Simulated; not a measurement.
Reactions of `C[SiH2]C=O`.

Calculated with an electronic-structure code (gas phase, PBE0-D4/def2-TZVP geometries, no zero-point term in ΔE). CBS: MP2 limit from def2 TZ/QZ plus the TZ coupled-cluster correction, frozen cores. This one scheme is used for every species. DFT in def2-TZVPP. B3LYP here is the variant with VWN-RPA as its local correlation; programs differ in this. For Ge outer-core shells are correlated without core-valence functions, which leaves a few kJ/mol of doubt a bond. Scalar relativity is left out up to krypton. One conformer a species, not always the lowest.

| reaction | r2SCAN-D4 (kJ/mol) | B3LYP-D4 (kJ/mol) | B2PLYP (kJ/mol) | CCSD(T)/CBS(def2) (kJ/mol) |
| --- | --- | --- | --- | --- |
| `C[SiH2]C=O` + `C#CSS` → `C#CSS[SiH2]C` + `C=O` | -76 | -76 | -75 | -80 |
| `C[SiH2]C=O` + `F[SiH3]` → `O=C[SiH2][SiH2]F` + CH₄ | -2 | -1 | 5 | 3 |
| `C[SiH2]C=O` + `BO` → `O=C[SiH2]BO` + CH₄ | -7 | -5 | -1 | -3 |
| `C[SiH2]C=O` + `F[SiH]([SiH3])OC=S` → `C[SiH2][SiH](F)[SiH3]` + `O=COC=S` | 56 | 66 | 69 | 71 |
| `C[SiH2]C=O` + `[NH2][ZnH]` → `C[SiH2][NH][ZnH]` + `C=O` | -78 | -79 | -81 | -83 |
| `C[SiH2]C=O` + `[OH][GeH3]` → `O=C[O][GeH3]` + `C[SiH3]` | -79 | -72 | -73 | -65 |
| `C[SiH2]C=O` + `BN(C)C` → `B[SiH2]C` + `CN(C)C=O` | 89 | 99 | 101 | 105 |
| `C[SiH2]C=O` + `S[SiH2]Cl` → `C[SiH2]S[SiH2]Cl` + `C=O` | -78 | -76 | -75 | -82 |
| `C[SiH2]C=O` + silanol → `O=C[SiH2]O[SiH3]` + CH₄ | -115 | -121 | -118 | -117 |
| `C[SiH2]C=O` + `OC(F)F` → `C[SiH2]OC(F)F` + `C=O` | -97 | -100 | -102 | -102 |

Largest T1 diagnostic: 0.018, for `O=COC=S`.

Wall times of runs on species here (4 to 14 atoms): PBE0-D4/def2-TZVPP single point (26 runs), 0.25 to 6 s each on 2 to 4 threads, plus one NVIDIA H100 GPU for 2 of the runs; PBE0-D4/def2-TZVP vibrational analysis (19 runs), 1.7 s to 5 min each on 2 to 4 threads. They ran on various AMD EPYC, Arm Neoverse and Intel Xeon processors (where recorded). Some hosts and some GPUs were shared with other jobs. The program was a development build.
